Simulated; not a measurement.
CH6OSiSn can be A, `O[SiH]1[CH2][SnH2]1`, or B, `[OH][SnH]1[CH2][SiH2]1`.

Program: an electronic-structure code. Geometries: PBE0-D4/def2-TZVP. ΔE: electronic, gas phase. CCSD(T)/CBS is the MP2 limit (def2-TZVPP, def2-QZVPP) plus CCSD(T) − MP2 in def2-TZVPP, frozen cores. DFT in def2-TZVPP. B3LYP here is the variant with VWN-RPA as its local correlation; programs differ in this. Elements past krypton have def2 core potentials. For Sn outer-core shells are correlated without core-valence functions, which leaves a few kJ/mol of doubt a bond. One conformer a species, not always the lowest.

Question: Which is lower in electronic energy at CCSD(T)/CBS, and by how much? (Best estimate.)

Answer: the program gave: A, by 77.0 kJ/mol.

Question: Give E(B) − E(A) in kJ/mol with PBE-D4, B3LYP-D4, CCSD(T)/def2-TZVPP, B3LYP, HF/def2-TZVPP, B2PLYP, ωB97M-V. (Best estimate.)

Answer: Computed: PBE-D4 77.0, B3LYP-D4 83.0, CCSD(T)/def2-TZVPP 82.7, B3LYP 82.2, HF/def2-TZVPP 88.8, B2PLYP 82.2, ωB97M-V 85.3. None reverses the order clearly.

Largest T1 diagnostic: 0.014.

In def2-TZVPP, CCSD(T) changes the Hartree–Fock value by −6.1 kJ/mol (the triples alone add −2.1 kJ/mol) and MP2 changes it by −4.2 kJ/mol. From PBE to PBE0 (25 % exact exchange), in def2-TZVPP and without D4, E(B) − E(A) moves by +6.1 kJ/mol.

Wall-clock times of runs on species here (10 atoms): PBE-D4/def2-TZVPP single point (2 runs), 2.5 to 2.6 s each; B97M-V/def2-TZVPP single point, 9.5 s; MP2/def2-QZVPP single point (2 runs), 18 to 21 s each; CCSD(T)/def2-TZVPP single point (2 runs), 2.5 to 2.6 min each. They ran on 4 threads of Arm Neoverse V1. The hosts were shared, and the program was a development build.
